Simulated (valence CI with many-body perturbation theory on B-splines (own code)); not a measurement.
## E1 line list for Md LXXXVI

Method: valence CI with perturbative core correlation (CI+MBPT): six valence electrons over a frozen Dirac-Fock core [Ne], a basis of 9 s, 9 p, 8 d, 6 f, 3 g, 1 h functions for each j, with the one-electron correlation potential Σ1, the two-electron term Σ2, the three-electron term Σ3, Breit, model QED; selected CI, second order for the rest, scaled by the run's own slope (own B-spline code, finite nucleus).

The last digits are not significant, and no measured levels were compared; by estimate large intervals hold to a few tenths of a per cent, small ones and those within an open d or f shell to about a per cent. Among the levels kept, up to 1400 cm⁻¹ of a level comes from second order outside the variational space, and about a tenth of that is noise between levels of different J, which matters for small intervals.

Lines 101 to 150 of 198 in falling wavelength, among levels below 2410.9 eV, chosen from the strongest by gf and those to the six lowest levels. Wavelengths and rates use the calculated energies. Electric multipoles are in the length gauge with retardation, E1 and E2 with the static RPA response of the core. Weak lines are less certain than strong ones. Lines between different terms over intervals too small for the method are left out, as are lines whose strength nearly cancels. The highest levels of a list are the least certain.

Levels are named by their leading jj configuration (3d3/2^4 stands for four electrons in 3d with j = 3/2), which in mixed levels can hold well under half, so a name can repeat and another be missing. Letters in brackets count levels of one name in rising energy.

| λ vac (Å) | Upper | Lower | A (s⁻¹) | S (a.u.) |
| --- | --- | --- | --- | --- |
| 18.06 | (3s^2 3p1/2 3p3/2^2 3d5/2) J=1 [a] | (3s^2 3p1/2 3p3/2^3) J=2 | 4.50e+11 | 3.92e-03 |
| 17.76 | (3s^2 3p1/2^2 3d5/2^2) J=2 | (3s^2 3p1/2^2 3p3/2 3d5/2) J=1 | 8.63e+11 | 1.19e-02 |
| 17.73 | (3s^2 3p1/2 3p3/2^2 3d5/2) J=1 [a] | (3s^2 3p1/2 3p3/2^3) J=1 | 2.67e+11 | 2.21e-03 |
| 17.68 | (3s^2 3p1/2^2 3d5/2^2) J=4 | (3s^2 3p1/2^2 3p3/2 3d5/2) J=3 | 2.32e+12 | 5.70e-02 |
| 17.66 | (3s^2 3p1/2 3p3/2^2 3d5/2) J=0 | (3s^2 3p1/2 3p3/2^3) J=1 | 6.99e+11 | 1.90e-03 |
| 17.56 | (3s^2 3p1/2^2 3d3/2 3d5/2) J=3 | (3s^2 3p1/2^2 3p3/2 3d3/2) J=3 | 2.82e+11 | 5.27e-03 |
| 17.50 | (3s^2 3p1/2^2 3p3/2 3d5/2) J=2 | (3s^2 3p1/2^2 3p3/2^2) J=2 | 1.06e+12 | 1.40e-02 |
| 17.43 | (3s^2 3p1/2 3p3/2^2 3d5/2) J=2 [a] | (3s^2 3p1/2 3p3/2^3) J=2 | 2.34e+10 | 3.06e-04 |
| 17.31 | (3s^2 3p1/2^2 3d5/2^2) J=2 | (3s^2 3p1/2^2 3p3/2 3d5/2) J=3 | 4.46e+11 | 5.70e-03 |
| 17.24 | (3s^2 3p1/2^2 3d3/2 3d5/2) J=3 | (3s^2 3p1/2^2 3p3/2 3d3/2) J=2 | 1.32e+12 | 2.33e-02 |
| 17.18 | (3s^2 3p1/2^2 3d3/2 3d5/2) J=2 | (3s^2 3p1/2^2 3p3/2 3d3/2) J=1 | 1.04e+12 | 1.30e-02 |
| 17.17 | (3s^2 3p1/2^2 3p3/2 3d5/2) J=1 | (3s^2 3p1/2^2 3p3/2^2) J=0 | 1.66e+12 | 1.24e-02 |
| 17.17 | (3s^2 3p1/2^2 3d3/2 3d5/2) J=2 | (3s^2 3p1/2^2 3p3/2 3d3/2) J=3 | 5.57e+10 | 6.95e-04 |
| 17.13 | (3s^2 3p1/2 3p3/2^2 3d5/2) J=2 [a] | (3s^2 3p1/2 3p3/2^3) J=1 | 7.88e+10 | 9.77e-04 |
| 17.09 | (3s^2 3p1/2 3p3/2^2 3d5/2) J=2 [b] | (3s^2 3p1/2 3p3/2^3) J=2 | 5.29e+11 | 6.52e-03 |
| 17.05 | (3s^2 3p1/2^2 3d3/2 3d5/2) J=4 | (3s^2 3p1/2^2 3p3/2 3d3/2) J=3 | 1.75e+12 | 3.85e-02 |
| 17.04 | (3s^2 3p1/2 3p3/2^2 3d5/2) J=1 [b] | (3s^2 3p1/2 3p3/2^3) J=2 | 7.65e+11 | 5.61e-03 |
| 16.98 | (3s^2 3p1/2^2 3d3/2 3d5/2) J=1 | (3s^2 3p1/2^2 3p3/2 3d3/2) J=0 | 8.84e+11 | 6.41e-03 |
| 16.97 | (3s^2 3p1/2^2 3d3/2 3d5/2) J=1 | (3s^2 3p1/2^2 3p3/2 3d3/2) J=1 | 8.14e+11 | 5.89e-03 |
| 16.90 | (3s^2 3p1/2^2 3p3/2 3d5/2) J=3 | (3s^2 3p1/2^2 3p3/2^2) J=2 | 2.89e+12 | 4.82e-02 |
| 16.86 | (3s^2 3p1/2^2 3d3/2 3d5/2) J=2 | (3s^2 3p1/2^2 3p3/2 3d3/2) J=2 | 6.39e+11 | 7.56e-03 |
| 16.83 | (3s^2 3p1/2^2 3d5/2^2) J=0 | (3s^2 3p1/2^2 3p3/2 3d5/2) J=1 | 3.88e+12 | 9.12e-03 |
| 16.80 | (3s^2 3p1/2 3p3/2^2 3d5/2) J=2 [b] | (3s^2 3p1/2 3p3/2^3) J=1 | 2.30e+12 | 2.69e-02 |
| 16.76 | (3s^2 3p1/2 3p3/2^2 3d5/2) J=1 [b] | (3s^2 3p1/2 3p3/2^3) J=1 | 2.11e+12 | 1.47e-02 |
| 16.75 | (3s^2 3p1/2^2 3d5/2^2) J=4 | (3s^2 3p1/2^2 3p3/2 3d5/2) J=4 | 8.79e+11 | 1.83e-02 |
| 16.72 | (3s^2 3p1/2^2 3d5/2^2) J=2 | (3s^2 3p1/2^2 3p3/2 3d5/2) J=2 | 2.24e+12 | 2.58e-02 |
| 16.65 | (3s^2 3p1/2^2 3d3/2 3d5/2) J=1 | (3s^2 3p1/2^2 3p3/2 3d3/2) J=2 | 1.09e+11 | 7.45e-04 |
| 16.49 | (3s^2 3p1/2^2 3p3/2 3d5/2) J=1 | (3s^2 3p1/2^2 3p3/2^2) J=2 | 2.09e+11 | 1.39e-03 |
| 11.60 | (3s^2 3p1/2^2 3d5/2^2) J=4 | (3s^2 3p1/2^2 3p3/2 3d3/2) J=3 | 4.58e+09 | 3.18e-05 |
| 11.45 | (3s^2 3p1/2^2 3d5/2^2) J=2 | (3s^2 3p1/2^2 3p3/2 3d3/2) J=1 | 5.26e+09 | 1.95e-05 |
| 11.44 | (3s^2 3p1/2^2 3d5/2^2) J=2 | (3s^2 3p1/2^2 3p3/2 3d3/2) J=3 | 1.34e+09 | 4.97e-06 |
| 11.30 | (3s^2 3p1/2^2 3d5/2^2) J=2 | (3s^2 3p1/2^2 3p3/2 3d3/2) J=2 | 2.07e+09 | 7.37e-06 |
| 11.05 | (3s^2 3p1/2^2 3d5/2^2) J=0 | (3s^2 3p1/2^2 3p3/2 3d3/2) J=1 | 3.03e+08 | 2.02e-07 |
| 9.562 | (3s^2 3p1/2 3p3/2^3) J=1 | (3s^2 3p1/2^2 3p3/2 3d3/2) J=0 | 2.46e+09 | 3.18e-06 |
| 9.559 | (3s^2 3p1/2 3p3/2^3) J=1 | (3s^2 3p1/2^2 3p3/2 3d3/2) J=1 | 4.40e+09 | 5.69e-06 |
| 9.468 | (3s^2 3p1/2 3p3/2^3) J=2 | (3s^2 3p1/2^2 3p3/2 3d3/2) J=1 | 1.62e+10 | 3.38e-05 |
| 9.463 | (3s^2 3p1/2 3p3/2^3) J=2 | (3s^2 3p1/2^2 3p3/2 3d3/2) J=3 | 6.08e+07 | 1.27e-07 |
| 9.458 | (3s^2 3p1/2 3p3/2^3) J=1 | (3s^2 3p1/2^2 3p3/2 3d3/2) J=2 | 5.99e+05 | 7.51e-10 |
| 9.369 | (3s^2 3p1/2 3p3/2^3) J=2 | (3s^2 3p1/2^2 3p3/2 3d3/2) J=2 | 1.34e+10 | 2.72e-05 |
| 7.797 | (3s 3p1/2^2 3p3/2^2 3d3/2) J=4 | (3s^2 3p1/2^2 3p3/2 3d5/2) J=3 | 1.54e+11 | 3.25e-04 |
| 7.703 | (3s 3p1/2^2 3p3/2^2 3d3/2) J=3 [a] | (3s^2 3p1/2^2 3p3/2 3d5/2) J=2 | 6.21e+10 | 9.81e-05 |
| 7.651 | (3s 3p1/2^2 3p3/2^2 3d3/2) J=2 [b] | (3s^2 3p1/2^2 3p3/2 3d5/2) J=1 | 8.79e+10 | 9.71e-05 |
| 7.616 | (3s 3p1/2^2 3p3/2^2 3d3/2) J=3 [b] | (3s^2 3p1/2^2 3p3/2 3d5/2) J=3 | 3.47e+10 | 5.30e-05 |
| 6.403 | (3s 3p1/2^2 3p3/2^2 3d3/2) J=2 [a] | (3s^2 3p1/2^2 3p3/2 3d3/2) J=1 | 3.34e+12 | 2.17e-03 |
| 6.401 | (3s 3p1/2^2 3p3/2^2 3d3/2) J=2 [a] | (3s^2 3p1/2^2 3p3/2 3d3/2) J=3 | 2.09e+10 | 1.35e-05 |
| 6.387 | (3s 3p1/2^2 3p3/2^2 3d3/2) J=1 [a] | (3s^2 3p1/2^2 3p3/2 3d3/2) J=0 | 3.95e+12 | 1.52e-03 |
| 6.385 | (3s 3p1/2^2 3p3/2^2 3d3/2) J=1 [a] | (3s^2 3p1/2^2 3p3/2 3d3/2) J=1 | 2.79e+12 | 1.08e-03 |
| 6.357 | (3s 3p1/2^2 3p3/2^2 3d3/2) J=2 [a] | (3s^2 3p1/2^2 3p3/2 3d3/2) J=2 | 1.62e+12 | 1.03e-03 |
| 6.353 | (3s 3p1/2^2 3p3/2^2 3d3/2) J=3 [a] | (3s^2 3p1/2^2 3p3/2 3d3/2) J=3 | 4.31e+11 | 3.82e-04 |
| 6.340 | (3s 3p1/2^2 3p3/2^2 3d3/2) J=1 [a] | (3s^2 3p1/2^2 3p3/2 3d3/2) J=2 | 1.22e+11 | 4.59e-05 |

Cost: the calculation behind this took 7.6 min of wall time on one thread of Intel Xeon at 2.3 GHz. The host was shared, so the time is rough.
